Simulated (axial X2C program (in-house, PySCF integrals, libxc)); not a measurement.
# FrP⁺: from the spin-free to the two-component result

Calculated with an in-house all-electron X2C program for linear molecules (integrals from PySCF). Spin-free means the one-electron spin-free X2C Hamiltonian; two-component (2c) means X2C with spin–orbit coupling and atomic mean-field two-electron Coulomb and Gaunt terms, so the difference of the two also holds small scalar two-electron terms. Basis: Fr dyall-cv3z [16s18p12d6f1g], P dyall-v3z [8s7p2d1f] (cores contracted in-house); Gaussian nuclei, density fitting, unrestricted open shells. Masses: Fr 223.020 u, P 30.974 u.

Spin-free state: M_S = 3/2, Λ = 0 (beyond evenly filled blocks: σα, π+α, π-α); fragments Fr+ + P.

```tsv
level	Re (Å)	ωe (cm⁻¹)	De (eV)	μ (D)
PBE0	3.923	53.7	0.101	-0.99
HF	4.284	38.6	0.056	-1.53
MP2	3.958	55.7	0.102	n/a
CCSD	4.008	52.9	0.104	n/a
CCSD(T)	3.982	54.5	0.095	n/a
PBEsol	3.780	62.5	0.133	-0.71
```

Correlated methods: 13 electrons correlated (number of frozen shells: Fr 5 s, 4 p, 3 d, 1 f; P 2 s, 1 p), 267 virtual spin orbitals or spinors in MP2, 90 natural virtuals in coupled cluster.

Dipoles are positive if P is the positive end and refer to the centre of mass.

Two-component determinant lowest at the distance of the search:

Ω = 3/2 (⟨Sz⟩ = 1.50, ⟨Lz⟩ = 0.00 at HF); fragments Fr+ + P.

| level | Re (Å) | ωe (cm⁻¹) | De (eV) | μ (D) |
| --- | --- | --- | --- | --- |
| PBE0 | 3.907 | 54.5 | 0.104 | -0.96 |
| HF | 4.283 | 38.6 | 0.056 | -1.52 |
| MP2 | 3.954 | 55.8 | 0.103 | n/a |
| CCSD | 4.003 | 53.1 | 0.104 | n/a |
| CCSD(T) | 3.977 | 54.7 | 0.095 | n/a |
| PBEsol | 3.760 | 63.7 | 0.138 | -0.68 |

Problem. From the two tables, how do the constants change at the CCSD(T) level (2c against spin-free)?

Solution. At the CCSD(T) level Re decreases by 0.005 Å and ωe is unchanged to within 0.2 cm⁻¹; De changes by 0.000 eV.

The state is one determinant whose occupation by symmetry is held fixed; it was picked as the lowest of a PBE0 search that is not exhaustive. De is counted from the lowest determinant-based energies of the atoms at the same level, without counterpoise correction. Density functionals use the spin component along the axis (collinear). CCSD and (T) use frozen natural virtuals with an MP2 correction for the truncation; (T) itself is uncorrected, so its De runs slightly low. With several unpaired electrons one determinant need not be a pure state. This is the top spin component of a Σ state; components of lower Ω are not single determinants and can lie lower.

Run times: 10 timed runs behind this (inputs of 2 atoms) took 3.4 to 51 s of wall time each (median 10 s), on one thread of Arm Neoverse V1. The hosts were shared with other jobs.
